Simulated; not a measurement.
Results of a calculation; reference values are marked as such.
Correlation energies from several functionals, in hartree. Species: B2+ [He] 2s1; Cs8+ [Kr] 4d10 5s1; S4+ [Ne] 3s2. Code: a radial shooting solver on a logarithmic mesh with Libxc functionals. Model: non-relativistic Kohn-Sham, r2SCAN, spin-polarised, spherical densities, point nucleus; meta-GGA in the generalised Kohn-Sham scheme. Every spin shell is full or empty, so the densities are truly spherical. Functionals are evaluated on that one density, not self-consistently.

| functional | B2+ | Cs8+ | S4+ |
|---|---|---|---|
| PW92 | -0.18951 | -4.8520 | -1.0300 |
| VWN5 | -0.19044 | -4.8732 | -1.0349 |
| Wigner | -0.11094 | -2.5391 | -0.63344 |
| Chachiyo | -0.18598 | -4.7951 | -1.0130 |
| PBE | -0.055597 | -2.6708 | -0.44894 |
| PBEsol | -0.071300 | -3.0163 | -0.53354 |
| LYP | -0.067010 | -2.5071 | -0.52038 |
| P86 | -0.057910 | -3.0319 | -0.51995 |
| PW91 | -0.065344 | -2.8989 | -0.50197 |
| AM05 | -0.16582 | -4.5325 | -0.92846 |
| revTPSS | -0.056469 | -2.6959 | -0.46503 |
| SCAN | -0.052735 | -2.6443 | -0.45459 |
| r2SCAN | -0.052813 | -2.6579 | -0.45874 |
| B95 | -0.068231 | -3.3352 | -0.55464 |
| Tao-Mo | -0.038481 | -2.5863 | -0.40952 |

Run times: 3 timed runs behind this needed 0.08 to 0.17 s of wall time each, on one thread (processor not recorded).
